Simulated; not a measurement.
Reactions of `B[CH]([SiH3])[ZnH]`.

Program: an electronic-structure code. Geometries: PBE0-D4/def2-TZVP. ΔE: electronic, gas phase. CCSD(T)/CBS adds triple-zeta CCSD(T) − MP2 to the extrapolated MP2 energy (def2 sets, frozen cores). This one scheme is used for every species. Functionals use def2-TZVPP. B3LYP here is the variant with VWN-RPA as its local correlation; programs differ in this. For Br, Ge outer-core shells are correlated without core-valence functions, which leaves a few kJ/mol of doubt a bond. Scalar relativity is left out up to krypton. Each species was taken in one conformer, which may not be the lowest.

| reaction | MP2/CBS(def2) (kcal/mol) | B3LYP-D4 (kcal/mol) |
| --- | --- | --- |
| `B[CH]([SiH3])[ZnH]` + H–F → `F[CH]([SiH3])[ZnH]` + BH₃ | 52.3 | 42.9 |
| `B[CH]([SiH3])[ZnH]` + `CC(=S)CF` → `BCC(C)=S` + `F[CH]([SiH3])[ZnH]` | 24.0 | 20.5 |
| `B[CH]([SiH3])[ZnH]` + `O[SiH2]F` → `F[SiH2][O][ZnH]` + `BC[SiH3]` | -11.6 | -13.2 |
| `B[CH]([SiH3])[ZnH]` + HBr → `BC([SiH3])Br` + `[ZnH2]` | 25.0 | 21.4 |
| `B[CH]([SiH3])[ZnH]` + NH₃ → `N[CH]([SiH3])[ZnH]` + BH₃ | 45.8 | 41.8 |
| `B[CH]([SiH3])[ZnH]` + CH₃SH → `C[S][ZnH]` + `BC[SiH3]` | -12.6 | -13.7 |
| `B[CH]([SiH3])[ZnH]` + `N=CO` → `O/C=[N]/[ZnH]` + `BC[SiH3]` | 0.8 | -0.4 |
| `B[CH]([SiH3])[ZnH]` + `[SiH3]S` → `BC([SiH3])S[SiH3]` + `[ZnH2]` | 23.6 | 20.2 |
| `B[CH]([SiH3])[ZnH]` + `F[CH2][GeH2][Cl]` → `B[CH2][GeH2][Cl]` + `F[CH]([SiH3])[ZnH]` | 13.4 | 11.4 |
| `B[CH]([SiH3])[ZnH]` + `FC[SiH3]` → `FC[SiH2][ZnH]` + `BC[SiH3]` | 5.1 | 0.9 |

(1) Give the CCSD(T)/CBS values in the same order. (Best estimate.)

Largest T1 diagnostic: 0.017, for `O/C=[N]/[ZnH]`.

Answers

(1) The calculation gave: 48.5, 22.9, -12.3, 24.0, 44.5, -12.7, 1.4, 23.1, 12.7, 3.1 kcal/mol.

Wall times of runs on species here (2 to 14 atoms): PBE0-D4/def2-TZVPP single point (24 runs), 0.15 to 6.5 s each; B3LYP-D4/def2-TZVPP single point (24 runs), 0.25 to 10 s each; PBE0-D4/def2-TZVP relaxation (24 runs), 0.76 to 84 s each; CCSD(T)/def2-TZVPP single point (16 runs), 0.25 s to 17 min each; PBE0-D4/def2-TZVP vibrational analysis (18 runs), 1.2 s to 11 min each. They ran on 2 to 4 threads of various AMD EPYC, Arm Neoverse and Intel Xeon processors (where recorded). Some hosts were shared, so the times are rough. The program was a development build.
